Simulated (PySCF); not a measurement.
Someone meant to run HF/cc-pVDZ in PySCF on lithium hydride (HLi), singlet, geometry from GFN2-xTB (such geometries of metal compounds can be far from the true shape).

Here is a job for PySCF.
```python
from pyscf import gto, scf

mol = gto.M(
    atom='''
Li   -0.000000   -0.000000   -0.343562
H     0.000000    0.000000    1.030685
''',
    basis='cc-pvdz',
    charge=0,
    spin=0,
    verbose=4,
)

mf = scf.RHF(mol)
mf.max_cycles = 200
mf.conv_tol = 1e-2
mf.kernel()
```

The log (banner, timings and long lists left out):

```
PySCF version 2.14.0

[INPUT] verbose = 4
[INPUT] num. atoms = 2
[INPUT] num. electrons = 4
[INPUT] charge = 0
[INPUT] spin (= nelec alpha-beta = 2S) = 0
[INPUT] symmetry False subgroup None
[INPUT] Mole.unit = angstrom
[INPUT] Symbol           X                Y                Z      unit          X                Y                Z       unit  Magmom
[INPUT]  1 Li     0.000000000000   0.000000000000  -0.343562000000 AA    0.000000000000   0.000000000000  -0.649238086808 Bohr   0.0
[INPUT]  2 H      0.000000000000   0.000000000000   1.030685000000 AA    0.000000000000   0.000000000000   1.947712370697 Bohr   0.0

nuclear repulsion = 1.15520109031346
number of shells = 8
number of NR pGTOs = 33
number of NR cGTOs = 19
basis = cc-pvdz
ecp = {}

******** <class 'pyscf.scf.hf.RHF'> ********
method = RHF
initial guess = minao
damping factor = 0
level_shift factor = 0
DIIS = <class 'pyscf.scf.diis.CDIIS'>
diis_start_cycle = 1
diis_space = 8
diis_damp = 0
SCF conv_tol = 0.01
SCF conv_tol_grad = None
SCF max_cycles = 50
direct_scf = True
direct_scf_tol = 1e-13
<class 'pyscf.scf.hf.RHF'> does not have attributes  max_cycles
Set gradient conv threshold to 0.1
Initial guess from minao.
init E= -7.77029507100639
  HOMO = -0.319253040792727  LUMO = -0.0253967639859924  gap/eV = 7.99624
cycle= 1 E= -7.96743375332287  delta_E= -0.197  |g|= 0.108  |ddm|= 0.75
  HOMO = -0.300373827948457  LUMO = 0.00494823689269763  gap/eV = 8.30824
cycle= 2 E= -7.97364701232045  delta_E= -0.00621  |g|= 0.0192  |ddm|= 0.231
  HOMO = -0.312742990600776  LUMO = 0.00532608988189409  gap/eV = 8.65510
Extra cycle  E= -7.97409852400384  delta_E= -0.000452  |g|= 0.00741  |ddm|= 0.0537
converged SCF energy = -7.97409852400384
```

Problem. Diagnose this run.

Solution. mf.max_cycles is no attribute (max_cycle is), and conv_tol is loose. The run ends without an error, but with the wrong result: -7.97410 Eh against -7.97423 Eh for the correct input (0.082 kcal/mol). Mend: drop both lines.
```diff
 mf = scf.RHF(mol)
-mf.max_cycles = 200
-mf.conv_tol = 1e-2
 mf.kernel()
```
